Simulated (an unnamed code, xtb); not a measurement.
GFN2-xTB against PBE0-D3(BJ) for [SnO2F]−, multiplicity 1. Each level is taken at its own relaxed geometries (xtb for GFN2-xTB; the unnamed code for the rest; where no basis is named, def2-TZVPD with def2 ECPs; DFT functionals carry a dispersion term only where D3 is named).

The structure compared is the lowest at PBE0-D3(BJ) among those that both levels reach and that pass the checks made (modes over 15 cm⁻¹, clear bonding, no singlet with degenerate open orbitals and, where defined, T1 under 0.022 for singlets or 0.03 for open shells and <S²> within 0.1 of the pure value). Its geometry at PBE0-D3(BJ):

```xyz
4

Sn     0.1101     0.1906     0.0160
O      1.9102    -0.2137     0.0552
O     -1.1402     1.5474     0.0552
F     -0.8800    -1.5243    -0.1266
```
Charge -1, spin multiplicity 1.

| quantity | GFN2-xTB | PBE0-D3(BJ) | GFN2-xTB − PBE0-D3(BJ) |
|---|---|---|---|
| mean F–Sn bond (Å) | 2.054 | 1.985 | +0.068 |
| mean O–Sn bond (Å) | 1.760 | 1.845 | -0.085 |
| highest mode (cm⁻¹) | 769 | 821 | -52 |
| harmonic zero-point energy (kcal/mol) | 3.16 | 3.82 | -0.66 |

The ab initio and DFT runs are restricted. Only some starts were tried; other isomers or loose complexes may lie lower. Modes are matched by rank, not by symmetry. 

PBE0-D3(BJ) is itself an approximate functional, so these are differences between two approximations. Differences are taken before rounding.
Bonds are judged by distance (1.2 times the sum of covalent radii, 1.32 for bridging hydrogen, 1.5 where pieces are held stiffly; atoms across a flat four-ring of two O, N, S or halogen bridges, and doubly bridged s-block atoms, are not joined).
